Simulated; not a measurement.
Input (SVWN5/def2-TZVP):

Input:
```yaml
crystal:
  periodic: [false, false, false]
  atoms:
    - {symbol: Hg, position_ang: [-0.00000000, -0.00000000, -1.43698630]}
    - {symbol: Hg, position_ang: [0.00000000, 0.00000000, 1.43698630]}
basis:
  gaussian:
    orbitals: def2-TZVP
hamiltonian:
  xc: {name: SVWN5}
total_charge: 1
magnetization: {spin_polarized: true, initial_magnetization: 1}
relax: {f_tol: 0.003, max_steps: 100}
```

Output:

```
Functional definition: SVWN5
integrals: 0.03 GiB planned
780 factors; their error is unknown
mean field: 0.24 GiB planned
mean field evaluation 1: about -8333.8610 eV, gradient 1.2e1 eV
mean field evaluation 2: about -8333.1126 eV, gradient 2.0e1 eV
mean field evaluation 4: about -8334.3425 eV, gradient 3.0e-1 eV
mean field evaluation 8: about -8334.3366 eV, gradient 7.3e-4 eV
mean field -8334.33657417 eV, -306.2812198846 hartree, gradient 2.6e-6 eV, S^2 0.750872; 0 other end points of the search recorded, 0 dependent functions left out
the calculation of the forces begins
reference -8334.33660701 eV, -306.2812210915 hartree; 20, 19 occupied and 66, 67 virtual orbitals, 780 factors
relax step   1: F+E_penalty+E_count = -8334.33657417 eV  Δ(F+E_penalty+E_count) = +0.000e0 eV  max|allowed force component| = 4.942e-1 eV/Å  Δτ_max = 0.0000 Å  (26 SCF iters, accepted)
these checks for a lower state are left out or cut short: starts, cluster_reference, orbital_swaps, neighbouring_geometries, increment
integrals: 0.03 GiB planned
780 factors; their error is unknown
mean field: 0.24 GiB planned
mean field evaluation 16: about -8334.3717 eV, gradient 1.6e-2 eV
mean field -8334.36627904 eV, -306.2823115182 hartree, gradient 3.6e-5 eV, S^2 0.750912; 0 other end points of the search recorded, 0 dependent functions left out
the calculation of the forces begins
reference -8334.36631174 eV, -306.2823127199 hartree; 20, 19 occupied and 66, 67 virtual orbitals, 780 factors
relax step   2: F+E_penalty+E_count = -8334.36627904 eV  Δ(F+E_penalty+E_count) = -2.970e-2 eV  max|allowed force component| = 3.154e-1 eV/Å  Δτ_max = 0.0361 Å  (25 SCF iters, accepted)
these checks for a lower state are left out or cut short: starts, cluster_reference, orbital_swaps, neighbouring_geometries, increment
integrals: 0.03 GiB planned
780 factors; their error is unknown
mean field: 0.25 GiB planned
mean field -8334.37565917 eV, -306.2826562319 hartree, gradient 1.2e-5 eV, S^2 0.750982; 0 other end points of the search recorded, 0 dependent functions left out
the calculation of the forces begins
reference -8334.37569160 eV, -306.2826574236 hartree; 20, 19 occupied and 66, 67 virtual orbitals, 780 factors
relax step   3: F+E_penalty+E_count = -8334.37565917 eV  Δ(F+E_penalty+E_count) = -9.380e-3 eV  max|allowed force component| = 2.264e-1 eV/Å  Δτ_max = 0.0638 Å  (28 SCF iters, accepted)
these checks for a lower state are left out or cut short: starts, cluster_reference, orbital_swaps, neighbouring_geometries, increment
integrals: 0.03 GiB planned
780 factors; their error is unknown
mean field: 0.24 GiB planned
mean field evaluation 32: about -8334.3804 eV, gradient 1.2e-5 eV
mean field -8334.38043688 eV, -306.2828318095 hartree, gradient 3.6e-5 eV, S^2 0.750958; 0 other end points of the search recorded, 0 dependent functions left out
the calculation of the forces begins
reference -8334.38046941 eV, -306.2828330049 hartree; 20, 19 occupied and 66, 67 virtual orbitals, 780 factors
relax step   4: F+E_penalty+E_count = -8334.38043688 eV  Δ(F+E_penalty+E_count) = -4.778e-3 eV  max|allowed force component| = 4.518e-3 eV/Å  Δτ_max = 0.0224 Å  (25 SCF iters, accepted)
these checks for a lower state are left out or cut short: starts, cluster_reference, orbital_swaps, neighbouring_geometries, increment
integrals: 0.03 GiB planned
780 factors; their error is unknown
mean field: 0.25 GiB planned
mean field -8334.38043828 eV, -306.2828318608 hartree, gradient 1.5e-5 eV, S^2 0.750959; 0 other end points of the search recorded, 0 dependent functions left out
the calculation of the forces begins
reference -8334.38047080 eV, -306.2828330561 hartree; 20, 19 occupied and 66, 67 virtual orbitals, 780 factors
relax step   5: F+E_penalty+E_count = -8334.38043828 eV  Δ(F+E_penalty+E_count) = -1.396e-6 eV  max|allowed force component| = 2.508e-3 eV/Å  Δτ_max = 0.0008 Å  (20 SCF iters, accepted)
integrals: 0.03 GiB planned
780 factors; their error is unknown
mean field: 0.25 GiB planned
mean field -8334.38043828 eV, -306.2828318608 hartree, gradient 1.5e-5 eV, S^2 0.750959; 1 other end points of the search recorded, 0 dependent functions left out
the calculation of the forces begins
reference -8334.38047080 eV, -306.2828330561 hartree; 20, 19 occupied and 66, 67 virtual orbitals, 780 factors
Total energy: -8334.38047080 eV, -306.2828330561 hartree
Atom 0 at     0.000000     0.000000    -1.358685 Å, force    -0.000000     0.000000    -0.002508 eV/Å
Atom 1 at    -0.000000    -0.000000     1.358685 Å, force     0.000000    -0.000000     0.002508 eV/Å
Dipole moment:    -0.000000     0.000000    -0.000000 e Å
```

The spin state was set by rule; other spins were not relaxed.
